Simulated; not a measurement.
Q: The table gives one normalised radial function P(r) = r R(r) (large component) of Ac55+ in [Ar] 3d10 4s2 4p4 (r in bohr). Method: Dirac Kohn-Sham, PBE, spin-unpolarised, spherical densities, finite nucleus; open shells are shared between the two j in proportion to 2j + 1; Fermi nuclear charge, rms radius 5.6697 fm; computed with a radial shooting solver on a logarithmic mesh with Libxc functionals.

r            P
0.0007179   0.0035
0.0009054   0.0054
0.001151    0.0084
0.001463    0.0131
0.00186     0.0202
0.002346    0.0306
0.002982    0.0469
0.003791    0.0711
0.004819    0.1068
0.006078    0.1562
0.007726    0.2277
0.009822    0.3248
0.01249     0.4501
0.01575     0.5954
0.02002     0.7563
0.02545     0.8952
0.03235     0.9543
0.0408      0.8618
0.05186     0.5389
0.06593    -0.0307
0.08382    -0.7282
0.1057     -1.2456
0.1344     -1.2367
0.1708     -0.4535
0.2172      0.8422
0.2739      1.8756
0.3482      2.0486
0.4426      1.3726
0.5626      0.5651
0.7096      0.1405
0.902       0.0170

Which n and l does it have? It may be an empty orbital.

A: n = 4, l = 1: the number of nodes gives n - l - 1 = 2, the rise at small r points to l (this Dirac orbital starts outside the nucleus as r^gamma with gamma = sqrt((l + 1)^2 - (Z/c)^2) = 1.89; the j = 3/2 orbital of l + 1 starts with the same power, but with a smaller coefficient, and then steepens), and the extent must fit the shell. The curve is that of 4p3/2; the two j differ most near the nucleus, where j = l - 1/2 has the larger amplitude, and in heavy atoms j = l - 1/2 is also the more compact. 4p3/2: eigenvalue -3378.8 eV, 2 radial nodes at r = 0.0652, 0.187 bohr, <r> = 0.322 bohr, 90 % of the charge inside 0.459 bohr.

Timing: the run behind this took 0.07 s of wall time on one thread (processor not recorded).
